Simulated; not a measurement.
Consider the ligand exchange at the Si–O bond: `C[SiH2]O[SiH2]F` + `[SH][Ti]([Cl])([Cl])[Cl]` → `C[SiH2][S][Ti]([Cl])([Cl])[Cl]` + `O[SiH2]F`.

Isolated molecules relaxed with PBE0-D4/def2-TZVP; ΔE leaves out vibrations. CCSD(T)/CBS adds triple-zeta CCSD(T) − MP2 to the extrapolated MP2 energy (def2 sets, frozen cores). DFT in def2-TZVPP. B3LYP here is the variant with VWN-RPA as its local correlation; programs differ in this. For Ti outer-core shells are correlated without core-valence functions, which leaves a few kJ/mol of doubt a bond. Scalar relativity is left out up to krypton. One conformer a species, not always the lowest.

(1) Is it downhill or uphill in electronic energy at CCSD(T)/CBS, and by how much? (Best estimate.)

(2) What do these levels give: BLYP-D4, B97M-V, B3LYP-D4, BHLYP-D4, ωB97X-V, ωB97M-V, B2PLYP, revPBE, BLYP, r2SCAN, SCS-MP2/def2-TZVPP, CCSD(T)/def2-TZVPP? (An estimate is asked.)

(3) What do rigid-rotor, harmonic-oscillator terms from PBE0-D4/def2-TZVP frequencies (298.15 K, 1 bar) make of the CCSD(T)/CBS value? (An estimate is asked.)

Largest T1 diagnostic among the species: 0.026, so the coupled-cluster value is less sure than usual.

## Answers

(1) Computed: Uphill: ΔE = +26.7 kJ/mol.

(2) The calculation gave: BLYP-D4 29.6, B97M-V 33.3, B3LYP-D4 33.2, BHLYP-D4 38.9, ωB97X-V 33.3, ωB97M-V 31.9, B2PLYP 37.4, revPBE 28.1, BLYP 45.3, r2SCAN 31.1, SCS-MP2/def2-TZVPP 31.9, CCSD(T)/def2-TZVPP 30.3 kJ/mol.

(3) The calculation gave: ΔZPE = +7.2 kJ/mol, ΔH = +33.2 kJ/mol, ΔS = -31 J/(mol·K), ΔG = +42.6 kJ/mol. Modes under 50 cm⁻¹ make the entropy rough.

In def2-TZVPP, CCSD(T) changes the Hartree–Fock value by −33.9 kJ/mol (the triples alone add −8.2 kJ/mol) and MP2 by −43.6 kJ/mol. Leaving LDA and LC-ωPBE aside and taking each functional with its dispersion term where it has one, the values, not all of them listed here, spread over 27.1 kJ/mol, from revPBE-D4 to CAM-B3LYP-D4. LDA lies −4.6 kJ/mol from PBE without D4.

Wall-clock times of runs on species here (6 to 12 atoms): revPBE-D4/def2-TZVPP single point (4 runs), 1.1 to 5.5 s each on 2 to 4 threads, plus one NVIDIA H100 GPU for one of the runs; PBE0-D4/def2-TZVPP single point (4 runs), 1.4 to 8.6 s each on 2 to 4 threads, plus one NVIDIA H100 GPU for one of the runs; LC-wPBE/def2-TZVPP single point, 16 s on one NVIDIA H100 GPU, with 3 threads; PBE0-D4/def2-TZVP vibrational analysis (4 runs), 38 s to 4.7 min each on 2 to 4 threads, plus one NVIDIA H100 GPU for one of the runs. The processor was Arm Neoverse N1 (where recorded). Some hosts and some GPUs were shared, and the program was a development build.
